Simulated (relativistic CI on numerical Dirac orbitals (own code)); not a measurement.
# Inner-shell lines of Tb34+

These numbers are calculated, not measured: Dirac-Coulomb-Breit CI, KLI orbitals optimised for each configuration, QED by a radiative potential, valence Slater integrals scaled by 0.85 (own radial code, finite nucleus).

Configuration list (outside the closed core 1s2 2p6 3s2 3p6 3d10): 2s2.4s2.4p, 2s.4s2.4p2, 2s.4s2.4p.5p, 2s2.4s.4p2, 2s.4s.4p3, 2s.4s.4p2.5p. Levels of other configurations are missing.

The table holds the strongest lines. The upper levels have an inner-shell vacancy. Auger decay, open to those above the ionisation limit, is not computed, and radiative decays to configurations outside the model are missing too. Absolute energies can be off by a few tenths of a per cent, and at this charge the scaling can make term splittings too narrow, so close lines can change order. LS names give the leading component, which can be well under half, for lower levels too. Brackets number the levels in order of energy.

```
E (eV)                      Upper                   Lower   A (s⁻¹)  gA (s⁻¹)
8637.4     2s.4s.4p3 4P°_5/2 [19]   2s2.4s.4p2 2D_5/2 [5]  2.39e+13  1.44e+14
8637.5     2s.4s2.4p2 4P_3/2 [12]  2s2.4s2.4p 2P°_3/2 [2]  2.55e+13  1.02e+14
8640.7     2s.4s2.4p2 4P_1/2 [11]  2s2.4s2.4p 2P°_1/2 [1]  7.35e+13  1.47e+14
8640.9     2s.4s2.4p2 2D_5/2 [14]  2s2.4s2.4p 2P°_3/2 [2]  4.67e+13  2.80e+14
8641.1     2s.4s.4p3 4D°_1/2 [21]   2s2.4s.4p2 2D_3/2 [6]  5.58e+13  1.12e+14
8641.7     2s.4s.4p3 4S°_3/2 [20]   2s2.4s.4p2 2D_5/2 [5]  6.39e+13  2.56e+14
8641.8     2s.4s2.4p2 2D_3/2 [15]  2s2.4s2.4p 2P°_3/2 [2]  2.84e+13  1.13e+14
8642.7     2s.4s.4p3 2P°_3/2 [22]   2s2.4s.4p2 2D_3/2 [6]  4.12e+13  1.65e+14
8644.5     2s.4s.4p3 4P°_5/2 [19]   2s2.4s.4p2 4P_3/2 [4]  3.14e+13  1.89e+14
8687.6     2s.4s2.4p2 2P_1/2 [13]  2s2.4s2.4p 2P°_1/2 [1]  8.33e+13  1.67e+14
8688.2     2s.4s.4p3 4S°_3/2 [20]   2s2.4s.4p2 4P_1/2 [3]  7.69e+13  3.08e+14
8688.6     2s.4s.4p3 4D°_5/2 [23]   2s2.4s.4p2 4P_3/2 [4]  2.89e+13  1.74e+14
8689.2     2s.4s.4p3 4D°_7/2 [25]   2s2.4s.4p2 2D_5/2 [5]  3.02e+13  2.42e+14
8689.6     2s.4s2.4p2 4P_5/2 [16]  2s2.4s2.4p 2P°_3/2 [2]  2.37e+13  1.42e+14
8689.9     2s.4s.4p3 4P°_3/2 [28]   2s2.4s.4p2 2D_3/2 [6]  2.76e+13  1.10e+14
8690.8     2s.4s2.4p2 2P_3/2 [17]  2s2.4s2.4p 2P°_3/2 [2]  1.18e+14  4.71e+14
8690.9     2s.4s2.4p2 2D_3/2 [15]  2s2.4s2.4p 2P°_1/2 [1]  7.78e+13  3.11e+14
8691.3     2s.4s.4p3 2S°_1/2 [29]   2s2.4s.4p2 2D_3/2 [6]  6.54e+13  1.31e+14
8692.4     2s.4s.4p3 4S°_3/2 [24]   2s2.4s.4p2 4P_3/2 [4]  8.32e+13  3.33e+14
8693.1     2s.4s.4p3 2D°_5/2 [26]   2s2.4s.4p2 2D_5/2 [5]  8.23e+13  4.94e+14
8693.3     2s.4s.4p3 2D°_3/2 [30]   2s2.4s.4p2 2D_3/2 [6]  6.72e+13  2.69e+14
8697.5     2s.4s2.4p2 2S_1/2 [18]  2s2.4s2.4p 2P°_3/2 [2]  6.11e+13  1.22e+14
8698.1     2s.4s.4p3 4D°_1/2 [21]   2s2.4s.4p2 4P_1/2 [3]  6.96e+13  1.39e+14
8702.8     2s.4s.4p3 4P°_1/2 [27]   2s2.4s.4p2 4P_3/2 [4]  5.40e+13  1.08e+14
8703.8     2s.4s.4p3 2D°_3/2 [30]   2s2.4s.4p2 2D_5/2 [5]  2.76e+13  1.10e+14
9240.3  2s.4s.4p2.5p 4D°_7/2 [67]   2s2.4s.4p2 2D_5/2 [5]  1.84e+13  1.47e+14
9243.0  2s.4s.4p2.5p 2F°_5/2 [73]   2s2.4s.4p2 2D_3/2 [6]  1.89e+13  1.13e+14
9245.8   2s.4s2.4p.5p 2D_5/2 [46]  2s2.4s2.4p 2P°_3/2 [2]  1.96e+13  1.18e+14
9263.5  2s.4s.4p2.5p 4P°_3/2 [60]   2s2.4s.4p2 4P_1/2 [3]  2.71e+13  1.09e+14
9264.8  2s.4s.4p2.5p 4D°_5/2 [79]   2s2.4s.4p2 4P_3/2 [4]  2.91e+13  1.75e+14
9265.0  2s.4s.4p2.5p 4D°_7/2 [87]   2s2.4s.4p2 2D_5/2 [5]  2.88e+13  2.31e+14
9265.1  2s.4s.4p2.5p 4F°_5/2 [93]   2s2.4s.4p2 2D_3/2 [6]  1.81e+13  1.09e+14
9266.1  2s.4s.4p2.5p 2P°_3/2 [88]   2s2.4s.4p2 2D_5/2 [5]  3.09e+13  1.24e+14
9266.7   2s.4s2.4p.5p 2D_3/2 [44]  2s2.4s2.4p 2P°_1/2 [1]  3.48e+13  1.39e+14
9267.2   2s.4s2.4p.5p 2D_5/2 [54]  2s2.4s2.4p 2P°_3/2 [2]  3.28e+13  1.97e+14
```

Timing: the calculation behind this took 0.48 s of wall time on one thread (processor not recorded).
